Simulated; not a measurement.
Saddle point of CH8AlAsO, closed shell (CH₅AlO ([CH3][O][AlH2]) + AsH₃ → AlAsH₄ ([AlH2][AsH2]) + CH₄O ([CH3][OH]) (still joined by a long Al–O bond); bonds formed: O2–H6; dative contacts that become bonds: Al1–As7; bonds broken: H6–As7; bonds weakened to dative contacts: Al1–O2), PBE0-D4/def2-TZVP structure:

```
12
angstrom
Al -0.7647 0.7167 1.0817
O 0.4566 -0.5414 0.6198
C 0.1650 -1.8054 0.0569
H -2.2425 0.3273 0.6629
H -0.3527 1.5737 2.3410
H 0.5732 0.4604 -0.2697
As 0.1540 2.0832 -0.9725
H -0.4807 -1.7162 -0.8245
H -0.3445 -2.4333 0.7927
H 1.0972 -2.2931 -0.2341
H 0.0881 1.3319 -2.2840
H 1.6510 2.2960 -0.9700
```

Energies are electronic, without zero-point energy. Barriers and step energies count from the start structure reached by relaxing down the imaginary mode; all methods use the PBE0-D4 structures, on which another method's saddle can fall below an end. Basis: def2-TZVPP, with def2-QZVPP for the basis limit; cores frozen in the correlated methods. Filled d shells of the heavier atoms are correlated. The def2 sets are not built for correlating such inner shells, so the correlated values are less sure here. B3LYP uses VWN-RPA correlation. Extrapolation: Hartree–Fock as exp(−7.88 √X), correlation as X^−2.97.

```csv
method,barrier (kcal/mol),step energy (kcal/mol)
SPW92,13.66,1.02
PBE-D4,?,2.79
BLYP-D4,?,5.40
r2SCAN-D4,20.56,3.20
B97M-V,26.24,5.44
PBE0-D4,22.18,2.29
B3LYP-D4,24.59,4.75
r2SCAN0-D4,23.32,2.56
BHLYP-D4,?,4.51
CAM-B3LYP-D4,26.22,4.93
wB97X-V,26.65,4.10
wB97M-V,25.32,2.82
B2PLYP,25.19,4.50
PBE-QIDH,24.58,2.69
RPA on PBE,25.53,4.19
HF,39.91,5.41
MP2,23.56,3.72
CCSD,28.41,3.72
CCSD(T),25.81,3.36
```

**Question.** Fill in the withheld barriers. (To be estimated.)

**Answer.** Computed: BHLYP-D4 29.37; BLYP-D4 21.85; PBE-D4 18.47 kcal/mol. Each is the energy of the saddle less that of the start structure, by the same method.

For comparison, the barrier by CCSD(T) at an estimated basis limit (MP2 extrapolated from triple and quadruple zeta, plus CCSD(T) − MP2 in triple zeta) is 24.38 kcal/mol.

No T1 diagnostic of these runs exceeds 0.012.

Labels in which every atom is bracketed show which atoms are joined, not bond orders.

For scale, one of the runs: CCSD(T)/def2-TZVPP, 264 basis functions, launched by `dft run in.yaml --threads 8 --pin off --events-out ev --progress --plain --max-ram 19148MiB`. Time: 2.2 min of wall clock on 8 CPU threads of an Arm Neoverse V2; the host was shared. Peak host memory: 6.4 GiB.
